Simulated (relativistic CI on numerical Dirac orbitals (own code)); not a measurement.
# No⁸⁺: computed level list

Method of calculation: Dirac-Coulomb-Breit CI, separate exchange-only KLI orbitals for each configuration, model QED, unscaled Slater integrals (own radial code, finite nucleus).

CI space (outside the closed core [Xe] 4f14 5d10): 5f⁸6s²6p⁶, 5f⁹6s²6p⁵, 5f⁷6s²6p⁶6d, 5f⁹6s6p⁶, 5f⁸6s6p⁶7s, 5f¹⁰6p⁶, 5f¹¹6p⁵, 5f⁶6s²6p⁶7s², 5f⁵6s²6p⁶6d7s². Double excitations out of closed p, d and f shells are left out; levels of such configurations are missing from the list, as are those of other unlisted configurations, and high levels can miss mixing partners.

```csv
No.,Configuration,Term,J,E (eV),%,Next component (%),Lifetime (s)
1,5f⁹(6H°)6p⁵,⁷I,9,0.0000,71,23 ⁵K,
2,5f⁸6s²6p⁶,⁷F,6,0.0939,51,26 ⁵G,
3,5f⁸6s²6p⁶,⁵D,4,0.9118,32,26 ⁷F,2.55e+04
4,5f⁸6s²6p⁶,⁷F,5,1.5030,60,14 ⁵G,1.75e-02
5,5f⁸6s²6p⁶,⁷F,2,1.5721,24,20 ⁵D,
6,5f⁹(6H°)6p⁵,⁷H,8,1.6414,42,37 ⁵I,1.60e-01
7,5f⁹(6F°)6p⁵,⁷G,7,1.6613,41,31 ⁵H,
8,5f⁹(4F°)6p⁵,⁵G,6,1.6654,53,16 ³H,
9,5f⁸6s²6p⁶,⁷F,3,2.0333,51,22 ⁵D,2.14e-02
10,5f⁹(6H°)6p⁵,⁷I,8,2.1264,70,15 ⁵I,4.76e-03
11,5f⁹(6H°)6p⁵,⁵G,6,2.4050,25,25 ⁷G,
12,5f⁹(4F°)6p⁵,⁵F,5,2.4714,24,20 ³G,
13,5f⁸6s²6p⁶,⁷F,1,2.4906,51,26 ⁵D,2.71e-02
14,5f⁸6s²6p⁶,⁷F,0,2.5289,48,27 ⁵D,1.67e+02
15,5f⁹(4G°)6p⁵,⁵H,7,2.9325,32,22 ⁷I,5.82e-02
16,5f⁸6s²6p⁶,⁷F,6,3.0629,16,15 ³H,4.67e-03
17,5f⁹(4F°)6p⁵,³D,3,3.1145,33,17 ³F,
18,5f⁹(6H°)6p⁵,⁷G,5,3.2334,21,18 ⁷F,5.30e-02
19,5f⁹(6H°)6p⁵,⁷G,4,3.3272,20,18 5f⁸6s²6p⁶ ⁷F,
20,5f⁹(6F°)6p⁵,⁷G,7,3.3653,48,18 ⁷H,1.47e-02
21,5f⁹(6H°)6p⁵,⁷H,6,3.4468,24,18 ⁵H,9.91e-03
22,5f⁹(6H°)6p⁵,⁵G,5,3.5397,40,29 ⁷G,6.68e-03
23,5f⁹(6F°)6p⁵,⁷D,4,3.5563,13,13 ⁵D,
24,5f⁹(2K°)6p⁵,³L,9,3.5682,25,19 ⁵K,4.35e-03
25,5f⁸6s²6p⁶,⁷F,2,3.6465,34,9 5f⁹6s²6p⁵ ³P,1.14e-02
26,5f⁹(4G°)6p⁵,³F,4,3.7216,12,9 5f⁸6s²6p⁶ ³H,
27,5f⁹(6F°)6p⁵,⁵G,6,3.7369,39,23 ⁷F,7.57e-02
28,5f⁹(6H°)6p⁵,⁷G,3,3.7619,25,17 ⁵F,
29,5f⁹(6H°)6p⁵,⁷H,7,3.8401,22,21 ⁵I,6.86e-03
30,5f⁹(4D°)6p⁵,³D,1,3.9014,28,16 ¹P,
31,5f⁹(6F°)6p⁵,⁵F,5,3.9455,35,18 ⁷G,2.87e-02
32,5f⁹(6F°)6p⁵,⁷F,4,3.9751,20,12 ³F,7.18e-02
33,5f⁹(6H°)6p⁵,⁷G,6,4.1030,20,19 ⁵I,9.21e-03
34,5f⁸6s²6p⁶,⁵D,4,4.1182,26,19 ⁷F,4.23e-03
35,5f⁹(6H°)6p⁵,⁷G,2,4.1718,36,20 ⁵F,2.95e-02
36,5f⁹(4K°)6p⁵,⁵L,10,4.1963,46,20 ⁵M,4.39e-02
37,5f⁸6s²6p⁶,⁵H,7,4.2212,19,15 ³I,1.20e-02
38,5f⁸6s²6p⁶,⁵H,5,4.2481,13,12 5f⁹6s²6p⁵ ⁵I,8.09e-03
39,5f⁹(4M°)6p⁵,⁵M,11,4.2795,63,19 ³N,3.88e+02
40,5f⁹(6H°)6p⁵,⁷G,1,4.3274,44,28 ⁵F,1.91e-01
41,5f⁹(4G°)6p⁵,⁵G,4,4.3601,27,13 ⁷H,7.74e-03
42,5f⁸6s²6p⁶,⁵L,10,4.4477,39,21 ³M,2.85e-01
43,5f⁹6s²6p⁵,⁵G,2,4.4631,14,14 ³F,1.24e-02
44,5f⁹(6H°)6p⁵,⁷G,3,4.5325,19,11 ⁵D,1.19e-02
45,5f⁹(6H°)6p⁵,⁵G,3,4.5796,23,15 ⁷D,2.50e-02
```

Energies count from the lowest computed level; lifetimes are radiative, by E1, M1, E2 decay to levels of this space only; some are left blank where a channel outside the calculation adds to the decay or the decay crosses a small, uncertain gap. Percentages are summed over parent terms; the parents shown are those of the largest component, closed shells are left out there.

The mean weight of the leading LS term, summed over parents, in these 45 levels is 34 %, and that of the leading jj configuration (from the same eigenvectors) 52 %, so jj coupling describes them better and the LS labels are nominal.

At this charge configurations can still be misplaced by up to about 7 % of their energy. Terms inside the open d or f shell come out 10 to 20 % too wide with unscaled integrals. Levels and lines within the n = 5 or 6 shells can be off by up to 10 % or somewhat more, and those that change n by about 2 %, since core polarisation is missing. Levels that differ in their count of f electrons can be misplaced by several ten thousand cm⁻¹, since the correlation energy of f electrons is missing or only estimated; rates across such gaps can be off by orders of magnitude. The computed lowest level isn't the tabulated ground level, which NIST ASD gives as 5f8 7F6.

LS names give the leading component of a level, which can be under half, so a name can repeat, a term be missing and a line seem to break the LS rules.

Run time: the calculation behind this needed 14 s of wall time on one thread of Arm Neoverse V1. The host was shared with other jobs.
